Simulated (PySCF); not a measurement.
C2H3BrF2. Atoms are numbered in the order given.

```xyz
8

F     -1.7913    -0.4839     0.7237
C     -1.3770     0.4709    -0.1274
F     -2.1503     1.5644     0.0628
C      0.0528     0.8598     0.1628
Br     1.2700    -0.5903    -0.1967
H     -1.5203     0.1098    -1.1608
H      0.1463     1.1348     1.2216
H      0.3427     1.7083    -0.4685
```

Geometry: PBE0-D3(BJ)/def2-SVP. Other conformers were not sampled.

The numbers are results of CAM-B3LYP/def2-TZVP in PySCF, not measurements.

ESP charges are fitted to the potential on shells at 1.4 to 2.0 van der Waals radii. Atomic charges (e):

| atom | IAO | meta-Löwdin | ESP fit | Löwdin |
|---|---|---|---|---|
| F1 | -0.30 | -0.29 | -0.22 | 0.17 |
| C2 | (withheld) | 0.48 | 0.50 | -0.53 |
| F3 | -0.31 | -0.30 | -0.24 | 0.15 |
| C4 | -0.32 | -0.23 | -0.55 | -0.46 |
| Br5 | (withheld) | -0.07 | -0.06 | 0.27 |
| H6 | (withheld) | 0.12 | 0.07 | 0.13 |
| H7 | 0.18 | 0.15 | 0.27 | 0.14 |
| H8 | 0.18 | 0.15 | 0.24 | 0.14 |

**Question.** What belongs in the gaps? (Estimate from the structure and the level; the computed values follow.)

**Answer.** 
- C2, IAO: 0.47
- Br5, IAO: -0.03
- H6, IAO: 0.14

**Question.** Give the Mayer and Wiberg (Löwdin basis) orders of the bonds. (Estimate from the structure and the level; the computed values follow.)

**Answer.** 
```json
[
 {"bond": "F1–C2", "Mayer": "1.08", "Wiberg": "1.75"},
 {"bond": "C2–F3", "Mayer": "1.07", "Wiberg": "1.73"},
 {"bond": "C2–C4", "Mayer": "0.97", "Wiberg": "1.26"},
 {"bond": "C4–Br5", "Mayer": "1.07", "Wiberg": "1.56"},
 {"bond": "C2–H6", "Mayer": "0.98", "Wiberg": "0.87"},
 {"bond": "C4–H7", "Mayer": "0.95", "Wiberg": "0.87"},
 {"bond": "C4–H8", "Mayer": "0.95", "Wiberg": "0.87"}
]
```
